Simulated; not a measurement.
Results of a calculation; reference values are marked as such.
Question: The hassium ion Hs+, [Rn] 5f14 6d5 7s2. Code: a radial shooting solver on a logarithmic mesh with Libxc functionals. Model: non-relativistic Kohn-Sham, exchange-only PBE, spin-polarised, spherical densities, point nucleus. Every spin shell is full or empty, so the densities are truly spherical. Functionals are evaluated on that one density, not self-consistently. Rank these exchange functionals by their error against the exact value of the orbitals, and give that value: LDA, B88, PBE, PW91, OPTX, AM05, B86b, EV93, APBE, r2SCAN, Tao-Mo.

Answer: Exact: -561.048 hartree. From best to worst, with 100 (|E| - |E exact|)/|E exact| (equal figures are ties): PW91 +0.02, B86b -0.04, B88 +0.04, APBE +0.18, r2SCAN -0.26, PBE -0.34, EV93 -0.59, Tao-Mo -0.83, OPTX +2.23, AM05 -3.17, LDA -3.32.

Run time: the run behind this took 0.51 s of wall time on one thread (processor not recorded).
